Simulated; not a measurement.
CH5AlB, SMILES `C[B-][AlH2]` (charge -1, multiplicity 1).

Cartesian coordinates (Å):
```xyz
8

C     -1.5542    -0.0883    -0.1559
B     -0.0601     0.0692     0.2557
Al     1.9162     0.1777     0.2944
H     -1.6428    -1.1666    -0.3719
H     -2.3063     0.1334     0.6132
H     -1.8476     0.4242    -1.0827
H      2.6727     1.5774     0.5914
H      2.8216    -1.1476     0.5015
```
Charge -1, spin multiplicity 1.

Task: Give the natural occupations of the active orbitals, the CASSCF energy and the corrected energy for all-electron (no frozen core) SC-NEVPT2@CASSCF(2e,2o)/aug-cc-pVTZ // B3LYP-D3(BJ)/def2-TZVPD run with an electronic-structure code.

Result: 
```json
{
 "natural_occupations": "1.88, 0.12",
 "CASSCF energy": "-307.3366 Ha",
 "corrected_energy": "-307.7008 Ha"
}
```
